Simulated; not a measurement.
Reactions of CH$_{8}$OSi$_{2}$ (`CO[SiH2][SiH3]`).

Program: an electronic-structure code. Geometries: PBE0-D4/def2-TZVP. ΔE: electronic, gas phase. CCSD(T)/CBS is the MP2 limit (def2-TZVPP, def2-QZVPP) plus CCSD(T) − MP2 in def2-TZVPP, frozen cores. This one scheme is used for every species, atoms too. Functionals use def2-TZVPP. No spin–orbit coupling; open shells (•) take unrestricted orbitals. Spin–orbit coupling would lower the free atoms: a little for F. Bonds to Ge, Se are less sure, by a few kJ/mol each and by 10 to 20 or more in all where they break to atoms, as the def2 sets lack core-valence functions. Scalar relativity is left out up to krypton. One conformer a species, not always the lowest. Close contacts that the SMILES don't draw, and that count in the energies: H···Al 2.00 Å in `C[SiH]([AlH2])N[SiH3]`.

```tsv
reaction	r2SCAN-D4 (kJ/mol)	PBE-D4 (kJ/mol)	ωB97X-V (kJ/mol)	CCSD(T)/CBS(def2) (kJ/mol)
`CO[SiH2][SiH3]` + NH₃ → `CO[SiH2]N` + SiH₄	-68	-54	-71	-72
`CO[SiH2][SiH3]` + `[F][Al]([F])[SeH]` → `C[Se][Al]([F])[F]` + `O[SiH2][SiH3]`	-40	-42	-35	-42
`CO[SiH2][SiH3]` → disilane + `C=O`	189	176	188	186
`CO[SiH2][SiH3]` + `[OH][GeH2][SiH3]` → `[SiH3][O][GeH2][SiH3]` + `CO[SiH3]`	-98	-78	-104	-107
`CO[SiH2][SiH3]` + `N=C(O)F` → `O/C(F)=N/[SiH3]` + `CO[SiH3]`	-49	-35	-51	-53
`CO[SiH2][SiH3]` + `O[CH2][AlH][Cl]` → `[SiH3]O[CH2][AlH][Cl]` + `CO[SiH3]`	-97	-78	-97	-100
`CO[SiH2][SiH3]` + CH₃SH → `CS[SiH2][SiH3]` + CH₃OH	22	13	27	24
`CO[SiH2][SiH3]` + F• → `CO[SiH][SiH3]`• + H–F	-203	-226	-183	-200
`CO[SiH2][SiH3]` → H• + `CO[SiH][SiH3]`•	372	364	393	396
`CO[SiH2][SiH3]` + `C[SiH](N)[AlH2]` → `C[SiH]([AlH2])N[SiH3]` + `CO[SiH3]`	-76	-64	-74	-78
```

Largest T1 diagnostic: 0.015, for `CO[SiH][SiH3]`•.

Wall-clock times of runs on species here (2 to 15 atoms): PBE-D4/def2-TZVPP single point (23 runs), 0.2 to 4.3 s each on 2 to 4 threads, plus one NVIDIA H100 GPU for one of the runs; PBE0-D4/def2-TZVP vibrational analysis (17 runs), 1.2 s to 2.9 min each on 2 to 4 threads, plus one NVIDIA H100 GPU for one of the runs. They ran on various AMD EPYC, Arm Neoverse and Intel Xeon processors (where recorded). Some hosts and some GPUs were shared, and the program was a development build.
